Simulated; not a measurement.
Values are calculated unless marked as measured or tabulated.
Species: Am. Configuration: [Rn] 5f4 6d3 7s2 (not the ground configuration). Level of theory: scalar-relativistic Kohn-Sham, BLYP, spin-polarised, spherical densities, finite nucleus; open shells are filled with parallel spins first (spin-orbit coupling, left out, can overturn this in heavy ions); Fermi nuclear charge, rms radius 5.9048 fm (a radial shooting solver on a logarithmic mesh with Libxc functionals).

Local quantities along the radius. ELF = 1/(1 + alpha^2) is the electron localisation function; alpha = (tau - tau_W)/tau_unif compares the Pauli kinetic energy density with that of the uniform gas (summed over spins); 4 pi r^2 rho is in e/bohr. tau is taken from the large components.

r (bohr)    ELF    alpha  4 pi r^2 rho
0.001178  1.000  0.02242         32.00
0.001622  0.999  0.02746         46.66
0.002233  0.999  0.03566         65.78
0.003051  0.998  0.04951         88.03
0.004202  0.994  0.07640         111.8
0.005787  0.983   0.1334         130.9
0.007969  0.933   0.2685         138.7
0.01097   0.735   0.6010         132.5
0.01511   0.410    1.200         122.0
0.02081   0.360    1.333         129.2
0.02866   0.608   0.8035         162.7
0.03947   0.745   0.5844         188.5
0.05436   0.552   0.9000         168.5
0.07485   0.356    1.346         150.1
0.1023    0.629   0.7677         178.2
0.1408    0.633   0.7620         160.8
0.1939    0.310    1.493         113.6
0.2671    0.657   0.7220         132.8
0.3678    0.613   0.7948         96.82
0.5065    0.315    1.474         48.63
0.6975    0.642   0.7474         40.52
0.9606    0.446    1.115         23.31
1.323     0.466    1.070         13.22
1.822     0.543   0.9180         7.334
2.489     0.353    1.354         3.212
3.427     0.403    1.218         1.436
4.72      0.445    1.117        0.5063
6.5       0.193    2.044       0.09318
8.951     0.015    8.060      0.006907
12.33     0.000    74.95     0.0001623

On this mesh the ELF has minima near r = 0.018, 0.075, 0.19, 0.51, 1.1, 2.9 bohr, which separate the shells, and maxima near 0.039 (0.75), 0.12 (0.70), 0.31 (0.71), 0.70 (0.64), 1.6 (0.56), 4.0 (0.46).

Self-consistent cycle (total energy in hartree, residual of the potential): 1: -30366.98860, 1e+01; 2: -30368.04475, 6e+00; 3: -30367.22557, 1e+00; 4: -30366.94396, 2e-01; 5: -30366.95004, 2e-02; 6: -30366.95689, 1e-03; 7: -30366.95709, 4e-04; 8: -30366.95711, 2e-04; 9: -30366.95711, 1e-05; 10: -30366.95711, 5e-06; 11: -30366.95711, 2e-07; 12: -30366.95711, 1e-07; 13: -30366.95711, 1e-08.

Time and hardware: the calculation behind this took 0.44 s of wall time on one thread (processor not recorded).
